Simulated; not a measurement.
Results of a calculation; reference values are marked as such.
Question: The mean radii <r> (bohr) of the occupied orbitals of an atom or ion are listed with their occupations. Code: a radial shooting solver on a logarithmic mesh with Libxc functionals. Model: scalar-relativistic Kohn-Sham, LDA (Slater exchange, Perdew-Wang correlation), spin-polarised, spherical densities, finite nucleus; Fermi nuclear charge, rms radius of each element as measured or else 0.836 A^(1/3) + 0.57 fm.

| orbital | occ. | <r> |
|---|---|---|
| 1s up | 1 | 0.01261 |
| 1s down | 1 | 0.01261 |
| 2s up | 1 | 0.05288 |
| 2s down | 1 | 0.05288 |
| 2p up | 3 | 0.05001 |
| 2p down | 3 | 0.05000 |
| 3s up | 1 | 0.1366 |
| 3s down | 1 | 0.1366 |
| 3p up | 3 | 0.1420 |
| 3p down | 3 | 0.1420 |
| 3d up | 5 | 0.1295 |
| 3d down | 5 | 0.1295 |
| 4s up | 1 | 0.2941 |
| 4s down | 1 | 0.2941 |
| 4p up | 3 | 0.3190 |
| 4p down | 3 | 0.3190 |
| 4d up | 5 | 0.3300 |
| 4d down | 5 | 0.3300 |
| 4f up | 7 | 0.3215 |
| 4f down | 7 | 0.3214 |
| 5s up | 1 | 0.6013 |
| 5s down | 1 | 0.6004 |
| 5p up | 3 | 0.6800 |
| 5p down | 3 | 0.6788 |
| 5d up | 5 | 0.7900 |
| 5d down | 5 | 0.7887 |
| 6s up | 1 | 1.326 |
| 6s down | 1 | 1.334 |
| 6p up | 3 | 1.675 |
| 6p down | 3 | 1.693 |
| 5f up | 7 | 1.226 |
| 7s up | 1 | 3.563 |
| 5f down | 2 | 1.262 |
| 7f up | 1 | 27.98 |

Name the element and its charge. Open shells, if any, are filled with parallel spins first.

Answer: Z = 97, berkelium, charge 0: Bk in [Rn] 5f9 7s1 7f1. The 1s radius gives Z: for a bare nucleus <r> = (2 gamma + 1)/(2Z) with gamma = sqrt(1 - (Z/c)^2), 0.01244 bohr for Z = 97, and screening makes it slightly larger (0.01261 here). The occupations add up to 97, and the charge is Z minus that.

Run time: the run behind this took 0.33 s of wall time on one thread (processor not recorded).
